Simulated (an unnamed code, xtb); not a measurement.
## C5H8OSi: 3 structures ranked

3 gas-phase structures of C5H8OSi, from a drawn sample of its isomers (lower ones may exist). Each was relaxed with GFN2-xTB; where two conformers were screened, the lower at r2SCAN-D4/def2-SVP is listed:

A. `C#CC[Si@@H](C)C=O`, a singlet
B. `C#C[C@@H](C=O)[SiH2]C`, a singlet
C. `C#C[Si@@H](C)CC=O`, a singlet

Which do you expect lowest at r2SCAN-D4/def2-SVP, and how would the others follow?

Calculated order at r2SCAN-D4/def2-SVP: C (0.0), B (12.9), A (17.3) kcal/mol.

Energies above the lowest of each column, in kcal/mol; the last columns are at PBE-D3(BJ)/def2-SVP geometries:

| structure | GFN2-xTB | HF/STO-3G | r2SCAN-D4/def2-SVP | PBE-D3(BJ)/def2-SVP | CCSD(T)/def2-SVP + ΔMP2/def2-TZVPP |
| --- | --- | --- | --- | --- | --- |
| C | 5.4 | 0.0 | 0.0 | 0.0 | 0.0 |
| B | 0.0 | 16.7 | 12.9 | 11.2 | 15.5 |
| A | 18.4 | 9.4 | 17.3 | 15.1 | 18.5 |

CCSD(T)/def2-SVP + ΔMP2/def2-TZVPP puts C lowest; GFN2-xTB picks B. Some further structures that were screened fall inside this span and aren't listed. Flexible structures stand in one conformer each, not always the lowest. The ΔMP2 step shifts differences by up to 3.2 kcal/mol, which makes them less sure. ΔMP2 is the change of the MP2 energy from the smaller to the larger basis.

Programs: unnamed code, xtb 6.7.1.

Wall-clock times with 15 atoms in the input: unnamed code (15 runs), 2 s to 2.9 min each. They ran on 2 threads of Intel Xeon at 2.5 GHz (Skylake/Cascade Lake). Each time covers all that its run computed. The hosts were shared, so the times are rough. The unnamed code was a development build.
